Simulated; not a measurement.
A geometry optimisation was started from the structure below. [SnI3]+ (intended: SMILES [I][Sn+]([I])[I]), positions of Sn1 and I4 exchanged.

```xyz
4

Sn    -1.5502     1.6927    -1.4416
I      2.5502    -0.4919    -0.7751
I     -1.0000    -1.2015     2.2155
I     -0.0001     0.0007     0.0013
```
Charge +1, spin multiplicity 1.

What does the optimisation end at, by PBE0/def2-TZVP with def2 ECPs, restricted as run?

After 25 energy evaluations the energy has fallen by 84.7 kcal/mol and it rearranges. Against the start: No longer counted as bonds: I3–I4 (2.71 → 3.66 Å). Newly counted as bonds: Sn1–I3 (4.70 → 2.67 Å). The end point (Cs): minimum.

Final geometry:
```xyz
4

Sn    -1.5474     0.9011    -0.3624
I      2.8264     0.0459    -1.6665
I     -2.2661    -0.4102     1.8502
I      0.9870    -0.5368     0.1788
```

Another start of this set ends 13.5 kcal/mol lower at this level (the intended structure, SMILES [I][Sn+]([I])[I]; D3h). Bonds are judged by distance (1.2 times the sum of covalent radii, 1.32 for bridging hydrogen, 1.5 where pieces are held stiffly; atoms across a flat four-ring of two O, N, S or halogen bridges, and doubly bridged s-block atoms, are not joined).
